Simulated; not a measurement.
**Molecular dynamics of C$_{2}$H$_{8}$ClNSi$_{2}$**

The input (input.yaml):

```yaml
crystal:
  periodic: [false, false, false]
  atoms:
    - { symbol: "N", position_ang: [-0.812638, 0.994153, 1.327456] }
    - { symbol: C, position_ang: [-1.541919, 0.960877, 0.220442] }
    - { symbol: C, position_ang: [-0.863281, 0.474647, -1.068255] }
    - { symbol: Cl, position_ang: [-1.796965, -1.061422, -1.627426] }
    - { symbol: Si, position_ang: [1.002104, 0.115662, -0.846004] }
    - { symbol: Si, position_ang: [1.432973, -1.335392, 0.830405] }
    - { symbol: H, position_ang: [-1.475001, 1.364098, 2.105238] }
    - { symbol: H, position_ang: [-2.620698, 1.241216, 0.136314] }
    - { symbol: H, position_ang: [-1.054378, 1.205628, -1.887584] }
    - { symbol: H, position_ang: [1.631928, 1.414435, -0.641435] }
    - { symbol: H, position_ang: [1.457989, -0.379576, -2.13867] }
    - { symbol: H, position_ang: [0.246752, -2.100566, 1.182475] }
    - { symbol: H, position_ang: [1.915672, -0.644107, 2.015691] }
    - { symbol: H, position_ang: [2.464563, -2.278954, 0.420152] }
basis:
  gaussian: { orbitals: STO-3G }
hamiltonian:
  xc: pbe
md:
  timestep: 0.5
  n_steps: 236
  ensemble: nvt_nose_hoover
  temperature: 100.0
  initial_velocities: maxwell_boltzmann
  seed: 925117
scf:
  lower_state_search: "off"
```

Command:

```bash
$ dft run input.yaml --threads 1 --pin off --max-ram 2048MiB --backend cpu --events-out ev --progress --plain --runs-dir out
```

It starts from a relaxed structure.

Output, in part (one step line in 8, the closing report, with atoms numbered from 0):

```
md step     0: t =     0.00 fs  T =   100.0 K  F+E_penalty+E_count = -31588.55977533 eV  E_kin = 0.155112 eV  conserved = -31588.40466334 eV  (14 SCF iters)
md step     8: t =     4.00 fs  T =    71.7 K  F+E_penalty+E_count = -31588.51556342 eV  E_kin = 0.111215 eV  conserved = -31588.40436996 eV  (13 SCF iters)
md step    16: t =     8.00 fs  T =    41.1 K  F+E_penalty+E_count = -31588.46762584 eV  E_kin = 0.063735 eV  conserved = -31588.40400880 eV  (13 SCF iters)
md step    24: t =    12.00 fs  T =    51.3 K  F+E_penalty+E_count = -31588.48340408 eV  E_kin = 0.079599 eV  conserved = -31588.40414135 eV  (13 SCF iters)
md step    32: t =    16.00 fs  T =    59.0 K  F+E_penalty+E_count = -31588.49508781 eV  E_kin = 0.091450 eV  conserved = -31588.40436307 eV  (13 SCF iters)
md step    40: t =    20.00 fs  T =    53.0 K  F+E_penalty+E_count = -31588.48549142 eV  E_kin = 0.082168 eV  conserved = -31588.40449208 eV  (13 SCF iters)
md step    48: t =    24.00 fs  T =    46.3 K  F+E_penalty+E_count = -31588.47445163 eV  E_kin = 0.071874 eV  conserved = -31588.40423966 eV  (13 SCF iters)
md step    56: t =    28.00 fs  T =    53.6 K  F+E_penalty+E_count = -31588.48472353 eV  E_kin = 0.083152 eV  conserved = -31588.40402974 eV  (13 SCF iters)
md step    64: t =    32.00 fs  T =    64.0 K  F+E_penalty+E_count = -31588.50009574 eV  E_kin = 0.099304 eV  conserved = -31588.40432639 eV  (13 SCF iters)
md step    72: t =    36.00 fs  T =    50.4 K  F+E_penalty+E_count = -31588.47812261 eV  E_kin = 0.078223 eV  conserved = -31588.40441972 eV  (13 SCF iters)
md step    80: t =    40.00 fs  T =    46.1 K  F+E_penalty+E_count = -31588.47050164 eV  E_kin = 0.071581 eV  conserved = -31588.40431814 eV  (13 SCF iters)
md step    88: t =    44.00 fs  T =    57.6 K  F+E_penalty+E_count = -31588.48690183 eV  E_kin = 0.089378 eV  conserved = -31588.40417189 eV  (13 SCF iters)
md step    96: t =    48.00 fs  T =    53.7 K  F+E_penalty+E_count = -31588.47898967 eV  E_kin = 0.083282 eV  conserved = -31588.40405628 eV  (13 SCF iters)
md step   104: t =    52.00 fs  T =    57.1 K  F+E_penalty+E_count = -31588.48291621 eV  E_kin = 0.088517 eV  conserved = -31588.40438135 eV  (14 SCF iters)
md step   112: t =    56.00 fs  T =    68.5 K  F+E_penalty+E_count = -31588.49907911 eV  E_kin = 0.106277 eV  conserved = -31588.40447766 eV  (14 SCF iters)
md step   120: t =    60.00 fs  T =    71.4 K  F+E_penalty+E_count = -31588.50096748 eV  E_kin = 0.110744 eV  conserved = -31588.40421040 eV  (14 SCF iters)
md step   128: t =    64.00 fs  T =    56.5 K  F+E_penalty+E_count = -31588.47530066 eV  E_kin = 0.087686 eV  conserved = -31588.40405926 eV  (13 SCF iters)
md step   136: t =    68.00 fs  T =    38.3 K  F+E_penalty+E_count = -31588.44521542 eV  E_kin = 0.059410 eV  conserved = -31588.40410975 eV  (14 SCF iters)
md step   144: t =    72.00 fs  T =    48.9 K  F+E_penalty+E_count = -31588.46032007 eV  E_kin = 0.075790 eV  conserved = -31588.40443305 eV  (13 SCF iters)
md step   152: t =    76.00 fs  T =    60.3 K  F+E_penalty+E_count = -31588.47601047 eV  E_kin = 0.093489 eV  conserved = -31588.40444453 eV  (13 SCF iters)
md step   160: t =    80.00 fs  T =    44.0 K  F+E_penalty+E_count = -31588.44791275 eV  E_kin = 0.068210 eV  conserved = -31588.40402320 eV  (13 SCF iters)
md step   168: t =    84.00 fs  T =    35.2 K  F+E_penalty+E_count = -31588.43215379 eV  E_kin = 0.054569 eV  conserved = -31588.40399083 eV  (14 SCF iters)
md step   176: t =    88.00 fs  T =    56.3 K  F+E_penalty+E_count = -31588.46317025 eV  E_kin = 0.087352 eV  conserved = -31588.40429561 eV  (13 SCF iters)
md step   184: t =    92.00 fs  T =    79.1 K  F+E_penalty+E_count = -31588.49567471 eV  E_kin = 0.122751 eV  conserved = -31588.40446305 eV  (13 SCF iters)
md step   192: t =    96.00 fs  T =    65.3 K  F+E_penalty+E_count = -31588.47056088 eV  E_kin = 0.101259 eV  conserved = -31588.40420713 eV  (13 SCF iters)
md step   200: t =   100.00 fs  T =    48.8 K  F+E_penalty+E_count = -31588.44192801 eV  E_kin = 0.075746 eV  conserved = -31588.40386796 eV  (13 SCF iters)
md step   208: t =   104.00 fs  T =    73.8 K  F+E_penalty+E_count = -31588.47787679 eV  E_kin = 0.114509 eV  conserved = -31588.40415563 eV  (14 SCF iters)
md step   216: t =   108.00 fs  T =    89.2 K  F+E_penalty+E_count = -31588.49859048 eV  E_kin = 0.138436 eV  conserved = -31588.40448949 eV  (13 SCF iters)
md step   224: t =   112.00 fs  T =    61.4 K  F+E_penalty+E_count = -31588.45215501 eV  E_kin = 0.095185 eV  conserved = -31588.40423944 eV  (13 SCF iters)
md step   232: t =   116.00 fs  T =    42.1 K  F+E_penalty+E_count = -31588.41982654 eV  E_kin = 0.065295 eV  conserved = -31588.40390569 eV  (13 SCF iters)
md step   236: t =   118.00 fs  T =    59.8 K  F+E_penalty+E_count = -31588.44680034 eV  E_kin = 0.092828 eV  conserved = -31588.40439176 eV  (14 SCF iters)
Total energy: -31588.44682822 eV, -1160.8540095189 hartree
Atom 0 at    -0.870511     1.239299     1.320013 Å, force     0.004020     0.115188     0.008210 eV/Å
Atom 1 at    -1.599407     1.004509     0.235283 Å, force    -0.108301    -0.258478    -0.135000 eV/Å
Atom 2 at    -0.876890     0.458631    -1.024783 Å, force     0.075141    -0.420903     0.091868 eV/Å
Atom 3 at    -1.754602    -1.139934    -1.625945 Å, force     0.375598     0.746335     0.389078 eV/Å
Atom 4 at     1.019900     0.198327    -0.779439 Å, force    -0.770481    -0.805728     0.641303 eV/Å
Atom 5 at     1.429837    -1.456863     0.738978 Å, force     0.137362     0.613534     0.122947 eV/Å
Atom 6 at    -1.557270     1.657540     2.061320 Å, force     0.088063    -0.193258    -0.214792 eV/Å
Atom 7 at    -2.711046     1.149938     0.168423 Å, force     0.189520     0.002934    -0.175758 eV/Å
Atom 8 at    -1.022229     1.155360    -1.877748 Å, force    -0.306499     0.117069    -0.087946 eV/Å
Atom 9 at     1.504219     1.485237    -0.321458 Å, force     0.240760     0.164273    -0.170169 eV/Å
Atom 10 at     1.522853    -0.144717    -2.092298 Å, force     0.191448     0.161747    -0.242527 eV/Å
Atom 11 at     0.225101    -1.737249     1.512606 Å, force     0.124170    -0.026964    -0.041078 eV/Å
Atom 12 at     2.461005    -0.935565     1.651715 Å, force    -0.246173    -0.337416    -0.179925 eV/Å
Atom 13 at     1.897245    -2.701554     0.138811 Å, force     0.005371     0.121667    -0.006212 eV/Å
Dipole moment:     0.013134     0.417901     0.123235 e Å
```

The run went to its last step. The conserved energy stayed within 0.06 meV per atom of its start (net change 0.019 meV per atom), so the integration is sound. The mean temperature of the second half is 42 % below the set value. A run of 0.12 ps of so small a system gives no equilibrium averages. Limits of this set-up: minimal basis.

The same pairs are bonded in the first frame and the last. Pairs count as bonded within 1.25 times the sum of covalent radii (0.12 Å more for H–H).

Last frame:

```xyz
14
Properties=species:S:1:pos:R:3
N -0.871 1.239 1.320
C -1.599 1.004 0.235
C -0.877 0.459 -1.025
Cl -1.755 -1.140 -1.626
Si 1.020 0.198 -0.779
Si 1.430 -1.457 0.739
H -1.557 1.657 2.061
H -2.711 1.150 0.168
H -1.022 1.155 -1.878
H 1.504 1.485 -0.322
H 1.523 -0.145 -2.092
H 0.225 -1.737 1.513
H 2.461 -0.936 1.652
H 1.897 -2.702 0.139
```

Run time: 9.3 min on 1 CPU thread of a shared host.
